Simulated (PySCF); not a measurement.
**Finite-field polarisability of H⁻ (hydrogen, charge -1)**

1s2, closed-shell 1S. All numbers are calculated (PySCF 2.14, the spin-free X2C one-electron Hamiltonian (Gaussian nucleus), in x2c-QZVPPall with one added diffuse shell each of s, p, d type (5s4p3d1f, 39 functions)). Frozen: nothing. Energy changes in a uniform field (μhartree):

```json
{"axis": "x", "F (au)": "0.0027", "HF": "-102.557", "MP2": "-104.605", "CCSD": "-114.572", "CCSD(T)": "-114.572"}
{"axis": "x", "F (au)": "0.0054", "HF": "-410.148", "MP2": "-418.280", "CCSD": "-458.050", "CCSD(T)": "-458.050"}
```

Derive α along x at CCSD(T) from the two fields.

With ΔE = −αF²/2 − γF⁴/24, α = −(16 ΔE(F) − ΔE(2F))/(6F²) = 31.44 bohr³.

And the mean polarisability at each level?

HF 28.14, MP2 28.70, CCSD 31.44, CCSD(T) 31.44 bohr³.

The polarisability of an anion needs two sets of diffuse s and p functions; this basis lacks them, so these values show the method and not the converged property.
